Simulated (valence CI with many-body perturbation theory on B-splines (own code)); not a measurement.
Hs⁹⁴⁺: fill in the table

Calculated by relativistic CI+MBPT: four valence electrons over a frozen Dirac-Fock core [Ne], radial functions for each j: 11 s, 11 p, 10 d, 8 f, 5 g, 2 h, with the one-electron correlation potential Σ1 (screened to all orders), the two-electron term Σ2, the three-electron term Σ3, Breit, model QED; selected single and double excitations, second order for the rest, scaled by the run's own slope (own B-spline code, finite nucleus).

No measured spectrum was set against this ion. As an estimate, large intervals hold to a few tenths of a per cent, small ones and those within an open d or f shell to about a per cent. Among the levels kept, up to 690 cm⁻¹ of a level comes from second order outside the variational space, and about a tenth of that is noise between levels of different J, which matters for small intervals.

```
                     Level  E (× 10³ cm⁻¹)
        (3s^2 3p1/2^2) J=0            0.00
    (3s^2 3p1/2 3p3/2) J=1               ?
    (3s^2 3p1/2 3p3/2) J=2               ?
    (3s 3p1/2^2 3p3/2) J=2               ?
    (3s 3p1/2^2 3p3/2) J=1           22390
    (3s^2 3p1/2 3d3/2) J=2           22421
    (3s^2 3p1/2 3d3/2) J=1           23150
    (3s 3p1/2^2 3d3/2) J=1           25068
    (3s 3p1/2^2 3d3/2) J=2           25174
    (3s^2 3p1/2 3d5/2) J=2           26414
    (3s^2 3p1/2 3d5/2) J=3           26452
    (3s 3p1/2^2 3d5/2) J=3           29001
    (3s 3p1/2^2 3d5/2) J=2           29203
        (3s^2 3p3/2^2) J=2           39331
        (3s^2 3p3/2^2) J=0           39596
(3s 3p1/2 3p3/2^2) J=2 [a]           41508
    (3s 3p1/2 3p3/2^2) J=3               ?
    (3s 3p1/2 3p3/2^2) J=0           41857
(3s 3p1/2 3p3/2^2) J=2 [b]               ?
(3s 3p1/2 3p3/2^2) J=1 [a]               ?
```

Levels are named by their leading jj configuration (3d3/2^4 stands for four electrons in 3d with j = 3/2), which in mixed levels can hold well under half, so a name can repeat and another be missing. Letters in brackets count levels of one name in rising energy.

The levels stand in rising order. What does the calculation give for the missing energies?

(3s^2 3p1/2 3p3/2) J=1 19549; (3s^2 3p1/2 3p3/2) J=2 19651; (3s 3p1/2^2 3p3/2) J=2 22124; (3s 3p1/2 3p3/2^2) J=3 41771; (3s 3p1/2 3p3/2^2) J=2 [b] 42011; (3s 3p1/2 3p3/2^2) J=1 [a] 42060.

Run time: the run behind this took 2.4 min (wall time) on one thread of Arm Neoverse V1. The host was shared with other jobs.
